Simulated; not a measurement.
Al(OH)3(SH2) (AlH₅O₃S), SMILES S.[OH][Al]([OH])[OH] (of its parts, which are bonded in the computed structure), neutral, multiplicity 1.

The structure is a stationary point at B3LYP-D3(BJ)/def2-SVP. The structure was generated by enumeration; whether it is a known compound was not checked. One conformer was computed; it need not be the lowest.

Two levels are set side by side: PBE/def2-SVPD and CAM-B3LYP/def2-SVPD. Energy differences of separate SCF runs at the same geometry; the states with an electron removed or added have multiplicity 2 and 2. Differences are taken from unrounded values.

```tsv
quantity	CAM-B3LYP
vertical ionisation energy (eV)	10.66
vertical singlet–triplet gap (eV)	6.63
```

Task: What does PBE give, and how far is it from CAM-B3LYP? (An estimate is asked for; the answer gives what the named calculation found.)

Result: 
| quantity | PBE | PBE minus CAM-B3LYP |
|---|---|---|
| vertical ionisation energy (eV) | 9.62 | -1.04 |
| vertical singlet–triplet gap (eV) | 5.71 | -0.92 |
